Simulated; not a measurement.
Species: the calcium ion Ca+. Configuration: [Ar] 4s1. All-electron calculation, non-relativistic Kohn-Sham, PBEsol, spin-polarised, spherical densities, point nucleus; open shells are filled with parallel spins first. Program: a radial shooting solver on a logarithmic mesh with Libxc functionals.

Unscreened Slater integrals over Kohn-Sham orbitals (eV). They are taken over the spin-up orbitals. Empty in this configuration: 3d.

integral     value
F0(4s,4s)   6.8443
F0(4s,3p)   8.6976
G1(4s,3p)  0.60784
F0(4s,3s)   8.7686
G0(4s,3s)  0.41320
F0(4s,2p)   9.3881
G1(4s,2p)  0.20591
F0(4s,3d)   8.1666
G2(4s,3d)   1.7969
F0(3p,3p)   19.368
F2(3p,3p)   9.7065
F0(3p,3s)   20.179
G1(3p,3s)   13.393
F0(3p,2p)   26.438
F2(3p,2p)   4.8658
G0(3p,2p)   1.9132
G2(3p,2p)   1.9607
F0(3p,3d)   15.314
F2(3p,3d)   6.8277
G1(3p,3d)   8.4570
G3(3p,3d)   5.0001
F0(3s,3s)   21.096
F0(3s,2p)   28.101
G1(3s,2p)   2.2078
F0(3s,3d)   15.787
G2(3s,3d)   6.1907
F0(2p,2p)   75.729
F2(2p,2p)   35.410
F0(2p,3d)   18.647
F2(2p,3d)   2.5315
G1(2p,3d)   1.5872
G3(2p,3d)  0.89465
F0(3d,3d)   12.785
F2(3d,3d)   5.6650
F4(3d,3d)   3.4779

Cost: the run behind this took 0.09 s of wall time on one thread (processor not recorded).
